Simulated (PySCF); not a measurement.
Al2(mu-NH2)2(Me)4 (C4H16Al2N2), SMILES [CH3][Al]([CH3])[NH2].[CH3][Al]([CH3])[NH2] (of the two monomers; the molecule is their bridged dimer), neutral, multiplicity 1. Atoms are numbered in the order given.

```xyz
24

Al     0.0000     0.0000     1.4148
Al     0.0000     0.0000    -1.4148
N     -1.3733     0.0000     0.0000
H     -1.9833    -0.8186     0.0000
H     -1.9833     0.8186     0.0000
C      0.0000     1.7413     2.3311
H      0.8849     1.8705     2.9794
H      0.0000     2.5855     1.6176
H     -0.8849     1.8705     2.9794
C      0.0000    -1.7413     2.3311
H      0.8849    -1.8705     2.9794
H     -0.8849    -1.8705     2.9794
H      0.0000    -2.5855     1.6176
N      1.3733     0.0000     0.0000
H      1.9833    -0.8186     0.0000
H      1.9833     0.8186     0.0000
C      0.0000     1.7413    -2.3311
H      0.8849     1.8705    -2.9794
H     -0.8849     1.8705    -2.9794
H      0.0000     2.5855    -1.6176
C      0.0000    -1.7413    -2.3311
H      0.8849    -1.8705    -2.9794
H      0.0000    -2.5855    -1.6176
H     -0.8849    -1.8705    -2.9794
```

The structure is a stationary point at ωB97X-D3(BJ)/def2-SVP. The isomer is the one that the SMILES or the coordinates give; other isomers of the formula were not compared. One conformer was computed; it need not be the lowest.

Calculation: HF/def2-SVP in PySCF.

Atomic charges (e):

| atom | IAO | Löwdin | meta-Löwdin |
|---|---|---|---|
| Al1 | [?] | 0.55 | 0.93 |
| Al2 | [?] | 0.55 | 0.93 |
| N3 | [?] | -0.20 | -0.68 |
| H4 | 0.26 | 0.09 | 0.22 |
| H5 | 0.26 | 0.09 | 0.22 |
| C6 | -0.76 | -0.33 | -0.58 |
| H7 | [?] | 0.02 | 0.08 |
| H8 | [?] | 0.02 | 0.07 |
| H9 | [?] | 0.02 | 0.08 |
| C10 | -0.76 | -0.33 | -0.58 |
| H11 | [?] | 0.02 | 0.08 |
| H12 | [?] | 0.02 | 0.08 |
| H13 | [?] | 0.02 | 0.07 |
| N14 | [?] | -0.20 | -0.68 |
| H15 | 0.26 | 0.09 | 0.22 |
| H16 | 0.26 | 0.09 | 0.22 |
| C17 | -0.76 | -0.33 | -0.58 |
| H18 | [?] | 0.02 | 0.08 |
| H19 | [?] | 0.02 | 0.08 |
| H20 | [?] | 0.02 | 0.07 |
| C21 | -0.76 | -0.33 | -0.58 |
| H22 | [?] | 0.02 | 0.08 |
| H23 | [?] | 0.02 | 0.07 |
| H24 | [?] | 0.02 | 0.08 |

Task: Some entries are withheld; supply them. (Estimate from the structure and the level; the computed values follow.)

Result: 
- Al1, IAO: 1.16
- Al2, IAO: 1.16
- N3, IAO: -0.84
- H7, IAO: 0.11
- H8, IAO: 0.11
- H9, IAO: 0.11
- H11, IAO: 0.11
- H12, IAO: 0.11
- H13, IAO: 0.11
- N14, IAO: -0.84
- H18, IAO: 0.11
- H19, IAO: 0.11
- H20, IAO: 0.11
- H22, IAO: 0.11
- H23, IAO: 0.11
- H24, IAO: 0.11
